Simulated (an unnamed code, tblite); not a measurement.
Spin states of Ru(PH3)2(CO)3 (C3H6O3P2Ru), formally d⁸, each relaxed with PBE-D4/def2-SVP in the unnamed code. Electronic energies in the gas phase.

In the def2 sets Ru takes a core potential; there is no spin–orbit coupling. The xTB rows come from tblite. LC-ωPBE has ω = 0.4 bohr⁻¹.

Singlet geometry:

```xyz
15

Ru    0.002    0.000    0.011
P    -0.317    0.058   -2.291
H    -0.376    1.321   -2.963
H    -1.502   -0.519   -2.853
H     0.637   -0.578   -3.150
P     0.320   -0.058    2.314
H    -0.671    0.512    3.175
H     1.466    0.583    2.884
H     0.452   -1.319    2.977
C     0.060    1.918    0.041
O     0.091    3.087    0.028
C     1.617   -1.006   -0.247
O     2.596   -1.617   -0.436
C    -1.675   -0.914    0.210
O    -2.701   -1.468    0.300
```

Triplet geometry:

```
atom   x (Å)   y (Å)   z (Å)
 Ru1   0.039  -0.048  -0.373
  P2  -0.389   1.612  -1.956
  H3  -1.414   1.442  -2.945
  H4   0.638   2.060  -2.852
  H5  -0.801   2.914  -1.515
  P6   0.576  -2.170   1.567
  H7   0.966  -3.478   2.084
  H8  -0.623  -2.117   2.354
  H9   1.369  -1.457   2.528
 C10  -1.708  -0.897  -0.558
 O11  -2.810  -1.270  -0.651
 C12  -0.338   1.013   1.114
 O13  -0.585   1.720   2.010
 C14   1.975   0.195  -0.404
 O15   3.106   0.483  -0.403
```

Only these spin states were relaxed.

```csv
level,triplet − singlet (kJ/mol),lowest of these
GFN2-xTB,195.0,singlet
LDA (SPW92)/def2-TZVP,203.3,singlet
r2SCAN-D4/def2-TZVP,171.2,singlet
PBE0-D4/def2-TZVP,174.7,singlet
```

**Question.** Estimate the rows for GFN1-xTB, PBE-D4/def2-TZVP, LC-ωPBE/def2-TZVP.

**Answer.** 
| level | triplet − singlet (kJ/mol) | lowest of these |
| --- | --- | --- |
| GFN1-xTB | 180.9 | singlet |
| PBE-D4/def2-TZVP | 172.3 | singlet |
| LC-ωPBE/def2-TZVP | 181.6 | singlet |

The xTB methods have no spin-polarisation term.

**Question.** How do the metal–ligand distances follow the spin state?

**Answer.** 
```csv
state,donor atoms,mean metal–ligand distance (Å),range (Å),Mulliken spin on the metal (PBE0)
singlet,5,2.082,1.92–2.33,0
triplet,5,2.205,1.86–2.92,1.19
```

⟨S²⟩ at PBE0-D4/def2-TZVP: singlet 0.00 (pure 0.00), triplet 2.01 (pure 2.00).

Time and hardware: inputs of 15 atoms, on AMD EPYC 7R13, plus one NVIDIA H100 GPU for 12 of the runs. For example: LC-wPBE/def2-TZVP single point in the unnamed code (2 runs), 6 to 8.5 s each on one NVIDIA H100 GPU, with 2 threads; r2SCAN-D4/def2-TZVP single point in the unnamed code (2 runs), 6.5 to 10 s each on one NVIDIA H100 GPU, with 2 threads; PBE-D4/def2-SVP relaxation in the unnamed code (2 runs), 47 to 71 s each on one NVIDIA H100 GPU, with 2 threads. The hosts and some GPUs were shared, and the unnamed code was a development build.
